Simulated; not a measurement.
Species: Pu70+. Configuration: [Ar] 3d6. Calculated with a radial shooting solver on a logarithmic mesh with Libxc functionals: scalar-relativistic Kohn-Sham, r2SCAN, spin-polarised, spherical densities, finite nucleus; open shells are filled with parallel spins first (spin-orbit coupling, left out, can overturn this in heavy ions); meta-GGA in the generalised Kohn-Sham scheme; Fermi nuclear charge, rms radius 5.8948 fm.

Unscreened Slater integrals over Kohn-Sham orbitals (cm^-1). They are taken over the spin-up orbitals. Empty in this configuration: 4s.

| integral | value |
|---|---|
| F0(3d,3d) | 1562900 |
| F2(3d,3d) | 807150 |
| F4(3d,3d) | 522000 |
| F0(3d,3p) | 1458100 |
| F2(3d,3p) | 699960 |
| G1(3d,3p) | 749290 |
| G3(3d,3p) | 501460 |
| F0(3d,3s) | 1475300 |
| G2(3d,3s) | 615350 |
| F0(3d,4s) | 917010 |
| G2(3d,4s) | 92388 |
| F0(3p,3p) | 1399500 |
| F2(3p,3p) | 696190 |
| F0(3p,3s) | 1410800 |
| G1(3p,3s) | 919660 |
| F0(3p,4s) | 899700 |
| G1(3p,4s) | 96189 |
| F0(3s,3s) | 1425600 |
| F0(3s,4s) | 903130 |
| G0(3s,4s) | 73956 |
| F0(4s,4s) | 736850 |

Derived for the open shells (J is the average intra-shell exchange parameter used in DFT+U). 3d: Racah B = F2/49 - 5 F4/441 = 10550 cm^-1, C = 35 F4/441 = 41430 cm^-1, C/B = 3.93, F4/F2 = 0.647, J = (F2 + F4)/14 = 94940 cm^-1.

The run behind this took 0.13 s of wall time on one thread (processor not recorded).
